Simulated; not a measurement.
Gas-phase electronic energies from the program, PBE0-D4/def2-TZVP geometries. CCSD(T)/CBS is the MP2 limit (def2-TZVPP, def2-QZVPP) plus CCSD(T) − MP2 in def2-TZVPP, frozen cores. This one scheme is used for every species. Functionals use def2-TZVPP. B3LYP here is the variant with VWN-RPA as its local correlation; programs differ in this. HSE06 is defined as in plane-wave codes. One conformer a species, not always the lowest. Close contacts that the SMILES don't draw, and that count in the energies: H···Si 1.63 Å in `FC[SiH]1C[SiH2]1`.

Reaction (ligand exchange at the Si–C bond): `FC[SiH]1C[SiH2]1` + NH₃ → `N[SiH]1C[SiH2]1` + fluoromethane

| level | ΔE (kJ/mol) | difference from CCSD(T)/CBS |
| --- | --- | --- |
| LDA (SPW92) | -76.6 | 15.4 |
| revPBE-D4 | -74.6 | 17.4 |
| revPBE | -82.8 | 9.2 |
| B3LYP | -95.0 | -3.0 |
| r2SCANh | -97.0 | -5.0 |
| HSE06 | -90.6 | 1.4 |
| CAM-B3LYP | -101.2 | -9.2 |
| LC-ωPBE | -106.2 | -14.2 |
| MP2/def2-SVP | -103.6 | -11.6 |
| CCSD/def2-SVP | -96.4 | -4.4 |
| HF/def2-TZVPP | -122.4 | -30.4 |
| MP2/def2-TZVPP | -98.1 | -6.1 |
| CCSD(T)/def2-TZVPP | -90.2 | 1.8 |
| HF/def2-QZVPP | -123.1 | -31.1 |
| SCS-MP2/def2-QZVPP | -102.5 | -10.5 |
| HF/CBS(def2) | -123.2 | -31.2 |
| CCSD(T)/CBS | -92.0 | 0 |

Largest T1 diagnostic among the species: 0.014.

From r2SCAN to r2SCAN0 (25 % exact exchange), in def2-TZVPP and without D4, ΔE moves by −4.6 kJ/mol. In def2-TZVPP, CCSD(T) changes the Hartree–Fock value by +32.2 kJ/mol (the triples alone add +4.4 kJ/mol) and MP2 changes it by +24.3 kJ/mol.

CCSD(T)/CBS has its own doubt, a few kJ/mol and more with outer-core shells, so smaller differences from it don't rank the levels.

Wall times of runs on species here (4 to 12 atoms): revPBE-D4/def2-TZVPP single point (4 runs), 0.55 to 2.7 s each; PBE-D4/def2-TZVPP single point (4 runs), 0.7 to 3.1 s each; PBE0-D4/def2-TZVP relaxation (4 runs), 2.4 to 42 s each; CCSD(T)/def2-TZVPP single point (4 runs), 1.5 s to 3.5 min each. They ran on 2 to 4 threads of various AMD EPYC, Arm Neoverse and Intel Xeon processors (where recorded). Some hosts were shared, so the times are rough. The program was a development build.
